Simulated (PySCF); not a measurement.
Input of a run (PBE0-D3(BJ)/def2-SVP geometry optimisation, gas phase (PySCF 2.14.0)), started from GFN2-xTB:
```
{"job": {"xc": "PBE0", "basis": "def2-SVP", "d3": "d3bj", "grid": 1, "maxiter": 40, "shake": 0.03, "kind": "geom"}, "charge": 0, "multiplicity": 1}
Cu     1.024660    -0.382970    -1.924750
S      0.860260    -0.287090     0.240990
C     -0.676170    -1.263050     0.591760
C      0.307660     1.392780     0.596830
H     -1.455790    -0.935390    -0.021800
H     -0.853600    -1.140270     1.668620
H     -0.354700    -2.296030     0.386820
H     -0.635920     1.583070    -0.001120
H     -0.021230     1.461400     1.727250
H      0.970910     2.097560     0.380940
F      0.931990    -0.315500    -3.614640
```

Output (energies in Eh, forces in Eh/bohr):
```
step   0  E = -2217.32466420  max force = 0.112995
step   1  E = -2217.34412044  max force = 0.011129
step   2  E = -2217.34493045  max force = 0.002926
step   3  E = -2217.34506666  max force = 0.001254
step   4  E = -2217.34508664  max force = 0.000699
step   5  E = -2217.34509974  max force = 0.000424
optimisation converged
```

**Question.** Summarise the run.

**Answer.** The energy falls by 12.8 kcal/mol over 6 energy and gradient evaluations, the largest force component goes from 0.1130 to 4.2e-04 Eh/bohr, and the atoms move by 0.064 Å rms after alignment. The bond that changes most is C4–H10 (ends: carbon bonded to S and 3 H; hydrogen on carbon), which lengthens by 0.106 Å. Bonds longer at the end by more than 0.005 Å: 4 of 10; shorter: 4. Among the angles that change most is S2–C4–H10, from 114.5° to 106.7°. The energy never rose by more than 1e-6 Eh on the way. The first step brought 95 % of the lowering.

**Question.** What are the final bond lengths?

**Answer.** Cu1–S2 2.165 Å, Cu1–F11 1.752 Å, S2–C3 1.809 Å, S2–C4 1.810 Å, C3–H5 1.098 Å, C3–H6 1.099 Å, C3–H7 1.098 Å, C4–H8 1.098 Å, C4–H9 1.099 Å, C4–H10 1.097 Å. Numbering counts from 1 in the input's order; the species is `C[S](C)->[Cu][F]` (Cu(SMe2)F).

The run used 121 basis functions and 43 SCF cycles in all.

PBE0-D3(BJ)/def2-SVP frequencies: not computed here.

Run time: a run of the PBE0-D3(BJ)/def2-SVP geometry optimisation behind this (11 atoms in its input) took 96 s of wall time on one thread of AMD EPYC, with a peak memory of 0.47 GiB. The host was shared with other jobs, which can slow a run.
